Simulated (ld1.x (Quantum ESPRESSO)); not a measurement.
uranium (U): excitation energies, all-electron against PAW

```json
{
  "Element": "uranium (U)",
  "Generator": "ld1.x (Quantum ESPRESSO) 7.5",
  "Type": "PAW",
  "Functional": "LDA (PZ)",
  "Relativity": "scalar-relativistic",
  "Frozen core": "[Xe] 4f14 5d10",
  "Valence charge": "14",
  "Reference configuration": "5f3 6s2 6p6 6d1 7s2 7p0",
  "Partial waves": "6s (bound): rcut 2.45, rcutus 2.70 bohr; 7s (bound): rcut 2.45, rcutus 2.70 bohr; 6p (bound): rcut 2.95, rcutus 3.85 bohr; 7p (bound, empty): rcut 2.95, rcutus 3.85 bohr; 6d (bound): rcut 3.25, rcutus 4.50 bohr; 6d channel at 2.4 Ry: rcut 3.25, rcutus 4.50 bohr; 5f (bound): rcut 1.05, rcutus 1.20 bohr; 5f channel at 0.2 Ry: rcut 1.05, rcutus 1.20 bohr",
  "Local potential": "all-electron potential smoothed inside 1.95 bohr (lloc = -2)",
  "Core correction": "a·sin(br)/r model core, default radius (ld1.x builds one for every PAW set, though the input has nlcc=.false.)",
  "Augmentation charge": "BESSEL, radius 1.05 bohr"
}
```

Energies are relative to the spin-unpolarised reference configuration 5f3 6s2 6p6 6d1 7s2 7p0; without spin polarisation the order of configurations can differ from experiment. Not all tests gave a result: test run stopped at test 4 of 9 (negative rho).

```
  valence configuration  charge  ΔE all-electron (eV)  error AE − PS (meV)
5f3 6s2 6p6 6d1 7s1 7p0      +1                 6.931                  +81
5f3 6s2 6p6 6d1 7s0 7p0      +2                19.277                 +180
5f3 6s2 6p6 6d0 7s0 7p0      +3                37.639                  +52
```

These tests converged, but a pseudo level misses the all-electron one widely, so the file describes the atom poorly there or has found another state: 5f3 6s2 6p6 6d1 7s1 7p0: empty 7p by 3.7 eV (a node warning on the way).

Time and hardware: the run behind this took 3.8 s (wall time) on one thread (processor not recorded).
